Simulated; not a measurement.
Q: Isoelectronic series with 10 electrons, all held in the configuration [Ne], which need not be the ground one along the series. All-electron calculation, non-relativistic Kohn-Sham, LDA (Slater exchange, Perdew-Wang correlation), spin-polarised, spherical densities, point nucleus. Program: a radial shooting solver on a logarithmic mesh with Libxc functionals. Total energies (hartree) and orbital eigenvalues (eV):

ion    E (hartree)         2p         2s
Tl71+  -12417.5539  -18646.83  -19031.61
Pb72+  -12734.6465  -19154.27  -19544.16
Bi73+  -13055.7391  -19668.50  -20063.52
Po74+  -13380.8316  -20189.54  -20589.67
At75+  -13709.9241  -20717.39  -21122.63
Rn76+  -14043.0166  -21252.03  -21662.39
Fr77+  -14380.1090  -21793.48  -22208.95
Ra78+  -14721.2015  -22341.73  -22762.32
Ac79+  -15066.2939  -22896.79  -23322.49
Th80+  -15415.3863  -23458.64  -23889.46
U82+   -16125.5710  -24602.77  -25043.82
Np83+  -16486.6633  -25185.03  -25631.20
Pu84+  -16851.7556  -25774.10  -26225.38
Am85+  -17220.8479  -26369.98  -26826.37
Cm86+  -17593.9402  -26972.65  -27434.16
Bk87+  -17971.0324  -27582.13  -28048.75
Cf88+  -18352.1246  -28198.41  -28670.15
Es89+  -18737.2168  -28821.49  -29298.35
Fm90+  -19126.3090  -29451.38  -29933.35

Estimate the row of Pa81+.

A: E (hartree) -15768.4787; 2p -24027.31; 2s -24463.24.

Time and hardware: 20 timed runs behind this took 0.05 s of wall time each, on one thread (processor not recorded).
